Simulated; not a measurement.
Reaction (cleavage of the B–Si bond): `B[SiH](B)F` + `CNCN` → `BN(C)CN` + `B[SiH2]F`

Computed with an electronic-structure code on PBE0-D4/def2-TZVP structures; ΔE is electronic, products minus reactants. CCSD(T)/CBS adds triple-zeta CCSD(T) − MP2 to the extrapolated MP2 energy (def2 sets, frozen cores). DFT in def2-TZVPP. B3LYP here is the variant with VWN-RPA as its local correlation; programs differ in this. Each species was taken in one conformer, which may not be the lowest.

```
             level  ΔE (kJ/mol)  difference from CCSD(T)/CBS
            PBE-D4       -168.6                          7.8
         r2SCAN-D4       -173.2                          3.2
           PBE0-D4       -170.3                          6.1
          B3LYP-D4       -176.0                          0.4
           ωB97X-V       -172.4                          4.0
           ωB97M-V       -178.9                         -2.5
            B2PLYP       -179.0                         -2.6
               PBE       -167.0                          9.4
            r2SCAN       -172.7                          3.7
              PBE0       -169.0                          7.4
             B3LYP       -173.5                          2.9
     HF/def2-TZVPP       -167.5                          8.9
    MP2/def2-TZVPP       -187.2                        -10.8
SCS-MP2/def2-TZVPP       -183.7                         -7.3
   CCSD/def2-TZVPP       -175.7                          0.7
CCSD(T)/def2-TZVPP       -178.6                         -2.2
     HF/def2-QZVPP       -167.7                          8.7
    MP2/def2-QZVPP       -186.0                         -9.6
SCS-MP2/def2-QZVPP       -182.5                         -6.1
      HF/CBS(def2)       -167.7                          8.7
     MP2/CBS(def2)       -185.0                         -8.6
    CCSD/CBS(def2)       -173.5                          2.9
       CCSD(T)/CBS       -176.4                            0
```

Largest T1 diagnostic among the species: 0.013.

In def2-TZVPP, CCSD(T) changes the Hartree–Fock value by −11.1 kJ/mol (the triples alone add −2.9 kJ/mol) and MP2 changes it by −19.7 kJ/mol.

CCSD(T)/CBS has its own doubt, a few kJ/mol and more with outer-core shells, so smaller differences from it don't rank the levels.

Wall-clock times of runs on species here (7 to 14 atoms): PBE0-D4/def2-TZVPP single point (4 runs), 1.1 to 19 s each on 2 to 4 threads; B3LYP-D4/def2-TZVPP single point (4 runs), 1.6 to 29 s each on 2 to 4 threads; wB97X-V/def2-TZVPP single point (4 runs), 3 to 43 s each on 2 to 4 threads; B97M-V/def2-TZVPP single point (3 runs), 3.2 to 49 s each on 2 threads; MP2/def2-QZVPP single point (4 runs), 6.5 s to 1.7 min each on 2 to 4 threads; PBE0-D4/def2-TZVP vibrational analysis (3 runs), 31 s to 7 min each on 2 threads. They ran on various AMD EPYC, Arm Neoverse and Intel Xeon processors. The hosts were shared, and the program was a development build.
